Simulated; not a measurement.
Consider the formal exchange of groups at a C–S bond: `NCSCO` + `[OH][AlH][OH]` → `N[CH2][Al]([OH])[OH]` + `OCS`.

Gas-phase electronic energies from the program, PBE0-D4/def2-TZVP geometries. CBS: MP2 limit from def2 TZ/QZ plus the TZ coupled-cluster correction, frozen cores. This one scheme is used for every species. Functionals use def2-TZVPP. B3LYP here is the variant with VWN-RPA as its local correlation; programs differ in this. Each species was taken in one conformer, which may not be the lowest.

(1) Is it downhill or uphill in electronic energy at CCSD(T)/CBS, and by how much? (Estimate.)

(2) What do these levels give: PBE-D4, B3LYP-D4, PBE, r2SCAN, SCS-MP2/def2-QZVPP, CCSD/CBS(def2)? (Best estimate.)

Largest T1 diagnostic among the species: 0.012.

## Answers

(1) The program gave: Nearly level: ΔE = +2.5 kJ/mol.

(2) The calculation gave: PBE-D4 7.4, B3LYP-D4 4.8, PBE 6.0, r2SCAN 5.9, SCS-MP2/def2-QZVPP 4.5, CCSD/CBS(def2) 0.1 kJ/mol.

Wall times of runs on species here: CCSD(T)/def2-TZVPP single point (4 runs), 2.7 s to 3.8 min each. They ran on 2 to 4 threads of various Arm Neoverse and Intel Xeon processors. Shared hosts; development build.
